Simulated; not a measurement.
Program: an electronic-structure code.

input.yaml

```yaml
crystal:
  periodic: [false, false, false]
  atoms:
    - { symbol: Sn, position_ang: [-0.157937, 0.080028, -0.063735] }
    - { symbol: O, position_ang: [-0.466272, 0.210711, 1.883072] }
    - { symbol: H, position_ang: [-0.138638, -0.55934, 2.371145] }
    - { symbol: Cl, position_ang: [2.152663, -0.175138, -0.456551] }
    - { symbol: H, position_ang: [-0.78221, 1.489491, -0.787393] }
    - { symbol: Cl, position_ang: [-1.199105, -1.873952, -0.873837] }
basis:
  gaussian: { orbitals: def2-SVP }
hamiltonian:
  xc: b3lyp
md:
  timestep: 0.5
  n_steps: 25
  ensemble: nve
  temperature: 300.0
  initial_velocities: maxwell_boltzmann
  seed: 90414
  dt: 0.5
```

Run as:

```bash
$ dft run input.yaml --threads 1 --pin off --max-ram 2048MiB --backend cpu --events-out ev --progress --plain --runs-dir out
```

Problem. Does this input run?

Solution. The program refused the input.

```
Error: YAML parse error: error: line 21 column 3: unknown field `dt`, expected one of timestep, n_steps, ensemble, temperature, temperature_schedule, friction, pressure, stress_2d, fix_cell, beads, quantum_up_to, nose_hoover, initial_velocities, initial_site_velocities, seed, constraints, density_extrapolation, masses
  --> <input>:21:3
   |
19 |   initial_velocities: maxwell_boltzmann
20 |   seed: 90414
21 |   dt: 0.5
   |   ^ unknown field `dt`, expected one of timestep, n_steps, ensemble, temperature, temperature_schedule, friction, pressure, stress_2d, fix_cell, beads, quantum_up_to, nose_hoover, initial_velocities, initial_site_velocities, seed, constraints, density_extrapolation, masses
```

Cost: the B3LYP/def2-SVP dynamics run behind this (6 atoms in its input) lasted 0.02 s of wall time on one thread of Arm Neoverse V1. The host was shared, and the program was a development build.
